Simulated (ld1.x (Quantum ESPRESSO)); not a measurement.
**Building the PAW potential for niobium (LDA (PZ), scalar-relativistic).**

Input for ld1.x (Quantum ESPRESSO) 7.5:

```
&input
   title='Nb', zed=41., rel=1, dft='PZ', iswitch=3,
   config='[Kr] 4d4 5s0.5 5p0',
   nld=3, rlderiv=3.95, eminld=-3.0, emaxld=5.0, deld=0.02
 /
 &inputp
   pseudotype=3, lpaw=.true., tm=.true., lloc=-1, rcloc=2.55,
   nlcc=.true., new_core_ps=.true., rcore=1.10,
   which_augfun='BG', rmatch_augfun=1.20,
   file_pseudopw='Nb.UPF', file_wfcaegen='ae.wfc', file_wfcncgen='nc.wfc', file_beta='beta', file_chi='chi', file_wfcusgen='us.wfc'
 /
6
5S  1  0   0.50   0.00  1.70  2.35  0.0
5S  1  0   0.00  -0.20  1.70  2.35  0.0
5P  2  1   0.00   0.00  3.00  3.65  0.0
5P  2  1   0.00   0.80  3.00  3.65  0.0
4D  3  2   4.00   0.00  1.45  1.65  0.0
4D  3  2   0.00   1.05  1.45  1.65  0.0
 &test
   configts(1)='4d4 5s0.5 5p0'
 /
```

Command:

```bash
ld1.x < Nb.in > Nb.out
```

Resulting log (shortened: banner, matrices, multipoles, cross overlaps and the repeated all-electron block are left out):

```
[... start of the log left out ...]
     [... 1 repeated lines left out ...]
     WARNING: using Bloechl style augmentation functions is not a good idea, as analytical overlap are not implemented in pwscf: use BESSEL or GAUSS instead.
     [... 1 repeated lines left out ...]
     WARNING: using Bloechl style augmentation functions is not a good idea, as analytical overlap are not implemented in pwscf: use BESSEL or GAUSS instead.
     [... 1 repeated lines left out ...]
     WARNING: using Bloechl style augmentation functions is not a good idea, as analytical overlap are not implemented in pwscf: use BESSEL or GAUSS instead.
     [... 1 repeated lines left out ...]
     WARNING: using Bloechl style augmentation functions is not a good idea, as analytical overlap are not implemented in pwscf: use BESSEL or GAUSS instead.
     [... 1 repeated lines left out ...]
     WARNING: using Bloechl style augmentation functions is not a good idea, as analytical overlap are not implemented in pwscf: use BESSEL or GAUSS instead.
     [... 1 repeated lines left out ...]
     WARNING: using Bloechl style augmentation functions is not a good idea, as analytical overlap are not implemented in pwscf: use BESSEL or GAUSS instead.
     [... 1 repeated lines left out ...]
     WARNING: using Bloechl style augmentation functions is not a good idea, as analytical overlap are not implemented in pwscf: use BESSEL or GAUSS instead.
     [... 1 repeated lines left out ...]
     WARNING: using Bloechl style augmentation functions is not a good idea, as analytical overlap are not implemented in pwscf: use BESSEL or GAUSS instead.
     [... 1 repeated lines left out ...]
     WARNING: using Bloechl style augmentation functions is not a good idea, as analytical overlap are not implemented in pwscf: use BESSEL or GAUSS instead.
     [... 1 repeated lines left out ...]
     WARNING: using Bloechl style augmentation functions is not a good idea, as analytical overlap are not implemented in pwscf: use BESSEL or GAUSS instead.
     [... 1 repeated lines left out ...]
     WARNING: using Bloechl style augmentation functions is not a good idea, as analytical overlap are not implemented in pwscf: use BESSEL or GAUSS instead.
     [... 1 repeated lines left out ...]
     WARNING: using Bloechl style augmentation functions is not a good idea, as analytical overlap are not implemented in pwscf: use BESSEL or GAUSS instead.
     [... 1 repeated lines left out ...]
     WARNING: using Bloechl style augmentation functions is not a good idea, as analytical overlap are not implemented in pwscf: use BESSEL or GAUSS instead.
     [... 1 repeated lines left out ...]
     WARNING: using Bloechl style augmentation functions is not a good idea, as analytical overlap are not implemented in pwscf: use BESSEL or GAUSS instead.
     Gaussians generated with zeta:    21.006944

 %%%%%%%%%%%%%%%%%%%%%%%%%%%%%%%%%%%%%%%%%%%%%%%%%%%%%%%%%%%%%%%%%%%%%%%%%%%%%%
     Error in routine new_paw_hamiltonian (1):
     negative rho
 %%%%%%%%%%%%%%%%%%%%%%%%%%%%%%%%%%%%%%%%%%%%%%%%%%%%%%%%%%%%%%%%%%%%%%%%%%%%%%

     stopping ...
```

The run stopped because the spherical valence density built from the smooth waves and the augmentation charge turned negative at some radius.

The run took about 0.24 s on one core of a shared server CPU.
